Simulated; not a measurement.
Values are calculated unless marked as measured or tabulated.
All-electron atom: Yb2+ in [Xe] 4f14 (the NIST ground configuration).

Code: a radial shooting solver on a logarithmic mesh with Libxc functionals. Model: Dirac Kohn-Sham, OLYP, spin-unpolarised, spherical densities, finite nucleus; Fermi nuclear charge, rms radius 5.3108 fm.

Energy parts (eV):
total: -383102.27
kinetic: 425462.09
electron-nucleus: -950251.36
Hartree: 149842.05
exchange-correlation: -8155.06

Orbitals (lengths in bohr, moments of r in powers of bohr):
orbital,occ.,eigenvalue (eV),<r^4>
1s1/2,2,-61159.39,7.564e-07
2s1/2,2,-10374.17,0.0001156
2p1/2,2,-9897.841,0.00007036
2p3/2,4,-8851.071,0.00009804
3s1/2,2,-2350.137,0.004342
3p1/2,2,-2139.661,0.003871
3p3/2,4,-1917.344,0.004954
3d3/2,4,-1559.038,0.003434
3d5/2,6,-1510.387,0.003705
4s1/2,2,-473.9511,0.1054
4p1/2,2,-388.7175,0.1174
4p3/2,4,-338.3444,0.1512
4d3/2,4,-198.1183,0.2072
4d5/2,6,-188.9358,0.2252
5s1/2,2,-69.7121,4.033
5p1/2,2,-46.6089,6.965
5p3/2,4,-40.4177,9.689
4f5/2,6,-18.6357,2.171
4f7/2,8,-17.3039,2.566
6s1/2,0,-15.7280,211.3
5d3/2,0,-13.6777,95.88
5d5/2,0,-13.3213,106.2
6p1/2,0,-11.6904,397.6
6p3/2,0,-11.0147,477.6

The highest occupied level is 4f7/2 at -17.304 eV. The electron density at the nucleus is 1.027e+06 e/bohr^3. The density falls to 0.001 e/bohr^3 at r = 3.30 bohr.

Cost: the calculation behind this took 0.2 s of wall time on one thread (processor not recorded).
